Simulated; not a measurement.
Cost and result up the ladder for Cu(NCMe)(N(SiH3)2) (C₂H₉CuN₂Si₂) (16 atoms). Total charge 0; singlet. Geometry: r2SCAN-D4/def2-SVP.

```xyz
16

Cu    0.009   -0.032   -0.022
N     0.540   -1.454   -0.992
C     0.884   -2.372   -1.620
C     1.313   -3.512   -2.399
H     1.327   -3.260   -3.470
H     0.624   -4.357   -2.244
H     2.324   -3.821   -2.094
N    -0.529    1.412    0.961
Si   -2.212    1.543    1.309
Si    0.696    2.516    1.462
H    -2.525    1.527    2.780
H    -2.956    0.391    0.697
H    -2.840    2.799    0.768
H     0.486    3.916    0.953
H     2.035    2.068    0.951
H     0.824    2.636    2.956
```

The program on 4 threads of Arm Neoverse V2 on a shared host. Times are rough, and most runs start from the orbitals of an earlier one. ωB97M-V/def2-TZVP serves as the yardstick here, not as an exact answer. Differences are given only for rows in sets of like size (and for xTB, whose basis is part of the method), since another set adds its own error. Binding counts from free atoms at the same level (Cu doublet, N quartet, C triplet, H doublet, Si triplet; other spins of the atoms weren't run), without zero-point energy or a counterpoise term.

Correlated methods freeze 23 core orbitals. The rows differ in basis, and correlated rows in double-zeta sets carry the largest basis error.

Correlated methods converge slowly with the basis, most of all in double-zeta sets.

| level | functions | wall time | binding energy per atom (eV) | difference from ωB97M-V/def2-TZVP (eV) | remarks |
| --- | --- | --- | --- | --- | --- |
| PBE-D4/def2-SVP | 168 | 2.5 s | 3.75 | – | – |
| PBE0-D4/def2-SVP | 168 | 3.7 s | 3.66 | – | – |
| PBE-D4/def2-TZVP | 297 | 4.9 s | 3.72 | 0.06 | – |
| MP2/def2-TZVP | 297 | 9.1 s | 3.57 | -0.09 | test for broken spin undecided |
| PBE0-D4/def2-TZVP | 297 | 11 s | 3.63 | -0.03 | – |
| r2SCAN-D4/def2-TZVP (with forces) | 297 | 11 s | 3.66 | 0.00 | – |
| ωB97M-V/def2-TZVP | 297 | 25 s | 3.66 | 0.00 | – |
| CCSD(T)/def2-SVP | 168 | 64 s | 3.44 | – | test for broken spin undecided |
